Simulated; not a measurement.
Bk2+, 95 electrons, occupied as [Xe] 4f14 5d10 5f9 6s1.75 6p6 6f0.25 (fractional occupations, a model configuration).

Calculated with a radial shooting solver on a logarithmic mesh with Libxc functionals: Dirac Kohn-Sham, LDA (Slater exchange, Perdew-Wang correlation), spin-unpolarised, spherical densities, finite nucleus; open shells fill j = l - 1/2 first; Fermi nuclear charge, rms radius 5.82 fm (estimated from 0.836 A^(1/3) + 0.57 fm).

Energy parts (hartree):
| part | energy |
|---|---|
| total | -32182.1751 |
| kinetic | 40561.9872 |
| electron-nucleus | -84098.4320 |
| Hartree | 11866.7292 |
| exchange-correlation | -512.4595 |

Orbitals (lengths in bohr, moments of r in powers of bohr; r(90%) holds 90 % of the orbital's charge):
orbital,occ.,eigenvalue (hartree),<r^2>,<r^4>,r(90%)
1s1/2,2,-4836.955,0.0002252,1.477e-07,0.0235
2s1/2,2,-922.5481,0.003285,0.00001946,0.0827
2p1/2,2,-892.7131,0.002231,0.00001090,0.0712
2p3/2,4,-709.2993,0.003389,0.00002261,0.0858
3s1/2,2,-237.1846,0.02130,0.0006910,0.201
3p1/2,2,-223.2538,0.01899,0.0005781,0.193
3p3/2,4,-180.4139,0.02504,0.0009819,0.220
3d3/2,4,-158.2036,0.01865,0.0006123,0.196
3d5/2,6,-149.7776,0.02025,0.0007101,0.203
4s1/2,2,-62.62757,0.09767,0.01366,0.421
4p1/2,2,-56.18914,0.09659,0.01367,0.422
4p3/2,4,-44.71457,0.1230,0.02198,0.475
4d3/2,4,-34.44211,0.1206,0.02232,0.479
4d5/2,6,-32.37168,0.1287,0.02534,0.494
4f5/2,6,-18.82632,0.1186,0.02464,0.492
4f7/2,8,-18.26291,0.1225,0.02618,0.499
5s1/2,2,-14.65551,0.4052,0.2297,0.849
5p1/2,2,-12.03879,0.4341,0.2683,0.884
5p3/2,4,-9.13537,0.5541,0.4381,0.999
5d3/2,4,-5.28781,0.6816,0.7002,1.13
5d5/2,6,-4.85636,0.7323,0.8104,1.17
5f5/2,6,-0.75335,1.765,6.838,1.94
5f7/2,3,-0.69885,1.899,8.082,2.01
6s1/2,1.75,-2.58876,1.977,5.637,1.89
6p1/2,2,-1.81873,2.469,9.084,2.14
6p3/2,4,-1.36282,3.398,17.33,2.52
6d3/2,0,-0.56028,7.474,93.23,3.84
6d5/2,0,-0.53054,8.205,112.1,4.03
6f5/2,0.25,-0.18486,52.65,4079,9.96
6f7/2,0,-0.18407,53.37,4177,10.0
7s1/2,0,-0.60236,12.02,209.4,4.69

The highest occupied level is 6f5/2 at -5.030 eV. The configuration is held as typed, so some empty levels lie below it. The electron density at the nucleus is 9.41e+06 e/bohr^3. Summed over all electrons, <r^2> = 66.69 bohr^2, which gives a Langevin (diamagnetic) susceptibility term of -52.8 x 10^-6 cm^3/mol.

Time and hardware: the run behind this needed 0.29 s (wall time) on one thread (processor not recorded).
